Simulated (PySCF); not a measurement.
Species: Ag(PF3)(CN), CAgF₃NP (singlet state).
SMILES: `N#[C][Ag]<-[P](F)(F)F`

Level of theory: TDDFT CAM-B3LYP/def2-SVPD, vertical, gas phase, core orbitals frozen in the response, def2 core potentials past Kr in PySCF. Geometry: PBE0-D3(BJ)/def2-SVP; no solvent, vibrations or thermal averaging. Spin–orbit coupling is left out.

```json
{"state": "S1", "E (eV)": "5.48", "λ (nm)": "226.4", "f": "0.061", "|μ| (D)": "1.72", "main configurations (H = HOMO, L = LUMO)": "H-2→L/L+1 (≥82%), H-3→L/L+1 (≥12%)"}
{"state": "S2", "E (eV)": "5.48", "λ (nm)": "226.1", "f": "0.061", "|μ| (D)": "1.72", "main configurations (H = HOMO, L = LUMO)": "H-2→L/L+1 (≥82%), H-3→L/L+1 (≥12%)"}
{"state": "S3", "E (eV)": "5.68", "λ (nm)": "218.3", "f": "0.0000", "|μ| (D)": "0.01", "main configurations (H = HOMO, L = LUMO)": "H-1/H→L/L+1 (≥77%)"}
{"state": "S4", "E (eV)": "5.76", "λ (nm)": "215.4", "f": "0.0000", "|μ| (D)": "0.02", "main configurations (H = HOMO, L = LUMO)": "H-1/H→L/L+1 (≥88%)"}
{"state": "S5", "E (eV)": "5.76", "λ (nm)": "215.4", "f": "0.0000", "|μ| (D)": "0.01", "main configurations (H = HOMO, L = LUMO)": "H-1/H→L/L+1 (≥88%)"}
{"state": "S6", "E (eV)": "6.31", "λ (nm)": "196.5", "f": "0.180", "|μ| (D)": "2.74", "main configurations (H = HOMO, L = LUMO)": "H-1/H→L/L+1 (≥81%)"}
{"state": "S7", "E (eV)": "6.89", "λ (nm)": "180.1", "f": "0.021", "|μ| (D)": "0.90", "main configurations (H = HOMO, L = LUMO)": "H-3→L/L+1 (≥70%), H-2→L/L+1 (≥10%)"}
{"state": "S8", "E (eV)": "6.89", "λ (nm)": "179.9", "f": "0.021", "|μ| (D)": "0.89", "main configurations (H = HOMO, L = LUMO)": "H-3→L/L+1 (≥70%), H-2→L/L+1 (≥10%)"}
{"state": "S9", "E (eV)": "7.05", "λ (nm)": "175.9", "f": "0.0000", "|μ| (D)": "0.02", "main configurations (H = HOMO, L = LUMO)": "H-5→L/L+1 (≥48%), H-4→L/L+1 (≥37%)"}
{"state": "S10", "E (eV)": "7.05", "λ (nm)": "175.9", "f": "0.0001", "|μ| (D)": "0.06", "main configurations (H = HOMO, L = LUMO)": "H-4→L/L+1 (≥48%), H-5→L/L+1 (≥37%)"}
```

Triplets, Tamm–Dancoff:

| state | E (eV) | λ (nm) | main configurations (H = HOMO, L = LUMO) |
| --- | --- | --- | --- |
| T1 | 4.99 | 248.3 | H-2→L/L+1 (≥71%), H-3→L/L+1 (≥20%) |
| T2 | 5.00 | 248.0 | H-2→L/L+1 (≥71%), H-3→L/L+1 (≥20%) |
| T3 | 5.22 | 237.7 | H-1/H→L/L+1 (≥51%) |

The lowest singlet level (S1/S2) lies at 5.48 eV (226 nm, ultraviolet) and is of moderate strength. The most intense listed level is S6 at 6.31 eV (196 nm, f = 0.180), 0.83 eV above S1. S1/S2, S4/S5, S7/S8 and S9/S10 lie within about 0.01 eV of each other in each set. For S1 the Löwdin share of silver is 32% in HOMO-2 and 37% in LUMO; for S6 the Löwdin share of silver is 6% in HOMO and 37% in LUMO+1. Of the 10 states listed, 5 reach f = 0.01 and 5 stay under 0.0005. Orbital energies (eV): HOMO-3 -11.35, HOMO-2 -10.01, HOMO-1 -9.98, HOMO -9.98, LUMO -1.51, LUMO+1 -1.51, LUMO+2 0.29. All these states lie below the vertical ionisation energy of 10.98 eV (ΔSCF). Orbitals of the list HOMO-3 to LUMO+2 that lie within 0.01 eV of each other are written together with a slash and their weights summed (≥ marks a lower bound); for degenerate orbitals outside that list single weights are arbitrary. The window holds the lowest 10 singlets.

The TDDFT CAM-B3LYP/def2-SVPD run behind this (7 atoms in its input) needed 84 s (wall time) on one thread (processor not recorded).
